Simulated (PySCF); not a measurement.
A survey of $^{31}$P NMR shifts

PySCF 2.14 calculation with coordinates at the GFN2-xTB level and shielding tensors at PBE0/pcSseg-1 (GIAO); single conformer, non-relativistic, no solvent model, averaged over atoms made equivalent by symmetry, fast rotation or ring inversion.

Shieldings were converted by a linear fit to measured shifts: $^{31}$P (scatter 18.1 ppm rms vs H3PO4, solution or neat liquid). Occasional misses reach two or three times the rms, and more in compound classes unlike the fitted ones.

Q: Give the $^{31}$P shifts of `C=Cc1ncpcc1C`, `C#CCn1cpcc1C`, `CC(C)/C(F)=P/N(C)C`, `c1cpc(C2CC2)cn1`, `C=Cc1pcncc1C`, `C#Cc1cn(CC)cp1`.

A: 
```
          compound                                     environment  δ (ppm)
      C=Cc1ncpcc1C  phosphorus bonded to 2 C, in a 6-membered ring    180.0
      C#CCn1cpcc1C  phosphorus bonded to 2 C, in a 5-membered ring    102.0
CC(C)/C(F)=P/N(C)C                       phosphorus bonded to C, N    151.5
   c1cpc(C2CC2)cn1  phosphorus bonded to 2 C, in a 6-membered ring    208.6
      C=Cc1pcncc1C  phosphorus bonded to 2 C, in a 6-membered ring    168.1
    C#Cc1cn(CC)cp1  phosphorus bonded to 2 C, in a 5-membered ring    136.8
```

Q: Order these by $^{31}$P shift, lowest first.
A. C=Cc1ncc(C)cp1
B. CCC[P@]1(=N)C[C@@H](F)C1
C. c1cc(P2CC2)ccn1
D. C/C=P\c1ccccn1
E. F/C=P\c1ccccc1F
F. CC(C)(C)n1cpcc1Cl

A: C (-196.1 ppm, phosphorus bonded to 3 C, in a 3-membered ring), B (-16.7 ppm, phosphorus bonded to 3 C, N, in a 4-membered ring), F (95.3 ppm, phosphorus bonded to 2 C, in a 5-membered ring), E (134.3 ppm, phosphorus bonded to 2 C), A (177.4 ppm, phosphorus bonded to 2 C, in a 6-membered ring), D (227.9 ppm, phosphorus bonded to 2 C).

Timing: 12 timed runs behind this (PBE0/pcSseg-1 NMR shielding; inputs of 15 to 22 atoms) needed 29 s to 1.9 min of wall time each (median 43 s), on one thread of Arm Neoverse V1 or Arm Neoverse V2 (where recorded). Some hosts were shared with other jobs.
